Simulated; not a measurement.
Reactions of C2H3ClGe (`C#[C][GeH2][Cl]`).

Computed with an electronic-structure code on PBE0-D4/def2-TZVP structures; ΔE is electronic, products minus reactants. CCSD(T)/CBS adds triple-zeta CCSD(T) − MP2 to the extrapolated MP2 energy (def2 sets, frozen cores). This one scheme is used for every species. DFT in def2-TZVPP. For Ge, Se outer-core shells are correlated without core-valence functions, which leaves a few kJ/mol of doubt a bond. Scalar relativity is left out up to krypton. Each species was taken in one conformer, which may not be the lowest.

```json
{"reaction": "`C#[C][GeH2][Cl]` + CH₃NH₂ → `C[NH][GeH2][Cl]` + `C#C`", "CCSD(T)/CBS(def2) (kJ/mol)": "-5"}
{"reaction": "`C#[C][GeH2][Cl]` + `N=CS` → `S/C=[N]/[GeH2][Cl]` + `C#C`", "CCSD(T)/CBS(def2) (kJ/mol)": "3"}
{"reaction": "`C#[C][GeH2][Cl]` + H₂ → `C#[C][GeH3]` + HCl", "CCSD(T)/CBS(def2) (kJ/mol)": "?"}
{"reaction": "`C#[C][GeH2][Cl]` + CH₄ → `C#[C][GeH2][CH3]` + HCl", "CCSD(T)/CBS(def2) (kJ/mol)": "?"}
{"reaction": "`C#[C][GeH2][Cl]` + H₂Se → `[Cl][GeH2][SeH]` + `C#C`", "CCSD(T)/CBS(def2) (kJ/mol)": "-39"}
{"reaction": "`C#[C][GeH2][Cl]` + `N[Si](F)(F)Cl` → `F[Si](F)(Cl)[NH][GeH2][Cl]` + `C#C`", "CCSD(T)/CBS(def2) (kJ/mol)": "-8"}
{"reaction": "`C#[C][GeH2][Cl]` + H₂O → `C#[C][GeH2][OH]` + HCl", "CCSD(T)/CBS(def2) (kJ/mol)": "50"}
{"reaction": "`C#[C][GeH2][Cl]` + `CCl` → `C#[C][GeH2][CH2]Cl` + HCl", "CCSD(T)/CBS(def2) (kJ/mol)": "86"}
{"reaction": "`C#[C][GeH2][Cl]` + H–F → `C#[C][GeH2][F]` + HCl", "CCSD(T)/CBS(def2) (kJ/mol)": "17"}
{"reaction": "`C#[C][GeH2][Cl]` + `C#C` → `C#[C][GeH2][C]#C` + HCl", "CCSD(T)/CBS(def2) (kJ/mol)": "?"}
```

(1) Fill in the missing values. (Estimate.)

Largest T1 diagnostic: 0.014, for `N=CS`.

## Answers

(1) Computed: `C#[C][GeH2][Cl]` + H₂ → `C#[C][GeH3]` + HCl: +49.3 kJ/mol; `C#[C][GeH2][Cl]` + CH₄ → `C#[C][GeH2][CH3]` + HCl: +81.6 kJ/mol; `C#[C][GeH2][Cl]` + `C#C` → `C#[C][GeH2][C]#C` + HCl: +52.6 kJ/mol.

Wall-clock times of runs on species here (2 to 10 atoms): PBE0-D4/def2-TZVPP single point (22 runs), 0.05 to 8.5 s each on 2 to 4 threads, plus one NVIDIA H100 GPU for one of the runs; PBE0-D4/def2-TZVP vibrational analysis (18 runs), 0.15 s to 2.8 min each on 2 to 4 threads. They ran on various AMD EPYC, Arm Neoverse and Intel Xeon processors (where recorded). Some hosts and some GPUs were shared, so the times are rough. The program was a development build.
